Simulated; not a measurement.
Reactions of AlB₂H₅O (`BB[O][AlH2]`).

Calculated with an electronic-structure code (gas phase, PBE0-D4/def2-TZVP geometries, no zero-point term in ΔE). CBS: MP2 limit from def2 TZ/QZ plus the TZ coupled-cluster correction, frozen cores. This one scheme is used for every species. DFT in def2-TZVPP. For Ge outer-core shells are correlated without core-valence functions, which leaves a few kJ/mol of doubt a bond. Scalar relativity is left out up to krypton. Each species was taken in one conformer, which may not be the lowest. Close contacts that the SMILES don't draw, and that count in the energies: H···B 1.34 Å in `BB[SiH2]O`.

| reaction | ωB97X-V (kJ/mol) | MP2/CBS(def2) (kJ/mol) | ωB97M-V (kJ/mol) | r2SCAN-D4 (kJ/mol) | CCSD(T)/CBS(def2) (kJ/mol) |
| --- | --- | --- | --- | --- | --- |
| `BB[O][AlH2]` + `F[SiH3]` → `BB[SiH2]F` + `[OH][AlH2]` | 122 | 129 | 124 | 113 | 124 |
| `BB[O][AlH2]` + `O[SiH2][AlH2]` → `BB[SiH2]O` + `[AlH2][O][AlH2]` | -48 | -87 | -68 | -77 | -66 |
| `BB[O][AlH2]` + `[AlH2][CH2][GeH3]` → `[AlH2][CH]([AlH2])[GeH3]` + `BBO` | 106 | 103 | 104 | 105 | 102 |
| `BB[O][AlH2]` + `O[SiH](O)[SiH3]` → `BBO` + `O[SiH]([SiH3])[O][AlH2]` | -24 | -25 | -24 | -22 | -25 |
| `BB[O][AlH2]` + `C1N[SiH2]1` → `[AlH2][CH]1N[SiH2]1` + `BBO` | 130 | 127 | 127 | 127 | 126 |
| `BB[O][AlH2]` + `NCS` → `[AlH2][NH]CS` + `BBO` | 31 | 31 | 31 | 30 | 31 |
| `BB[O][AlH2]` + `CB(O)[SiH2][SiH3]` → `[AlH2][O]B[SiH2][SiH3]` + `BB(C)O` | 4 | 3 | 4 | 4 | 3 |
| `BB[O][AlH2]` + `[OH][AlH2]` → `[AlH2][O][AlH2]` + `BBO` | -25 | -24 | -25 | -23 | -24 |
| `BB[O][AlH2]` + CH₃NH₂ → `C[NH][AlH2]` + `BBO` | 39 | 40 | 39 | 39 | 40 |

Largest T1 diagnostic: 0.015, for `[AlH2][O]B[SiH2][SiH3]`.

Wall-clock times of runs on species here (5 to 14 atoms): PBE0-D4/def2-TZVPP single point (21 runs), 0.55 to 4.9 s each on 2 to 4 threads; PBE0-D4/def2-TZVP vibrational analysis (20 runs), 7.5 s to 4.3 min each on 2 to 4 threads, plus one NVIDIA H100 GPU for one of the runs. They ran on various AMD EPYC, Arm Neoverse and Intel Xeon processors (where recorded). Some hosts and some GPUs were shared, and the program was a development build.
